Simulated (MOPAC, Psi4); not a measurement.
Internal rotation in SMILES CC(C)(C)CCc1cccs1 (C₁₀H₁₆S). Scanned: dihedral C5–C6–C7–S11; all other coordinates were relaxed at GFN2-xTB. Points at φ and −φ are mirror images. Heavy atoms are numbered in the order of the SMILES CC(C)(C)CCc1cccs1, hydrogens after them in the order of the atoms that carry them; the mirror image has the same energies with the sign of each dihedral reversed.

Levels: PBE/def2-SVP // GFN2-xTB (Psi4); PM6, restricted, heats of formation // GFN2-xTB (MOPAC); PBE-D3(BJ)/def2-SVP // GFN2-xTB (Psi4).

Energies relative to the lowest point of each profile, in eV:

```csv
φ / °,PBE/def2-SVP,PM6
-120,0.023,0.005
-100,0.011,0.000
-80,0.001,0.000
-20,0.031,0.023
0,0.040,0.025
40,0.011,0.017
60,0.000,0.007
80,0.001,0.000
120,0.023,0.005
140,0.030,0.009
160,0.023,0.010
180,0.017,0.009
```

Task: Predict the corresponding PBE-D3(BJ)/def2-SVP column.

Result: -120: 0.027; -100: 0.013; -80: 0.002; -20: 0.030; 0: 0.039; 40: 0.011; 60: 0.000; 80: 0.002; 120: 0.027; 140: 0.034; 160: 0.027; 180: 0.021 (eV).
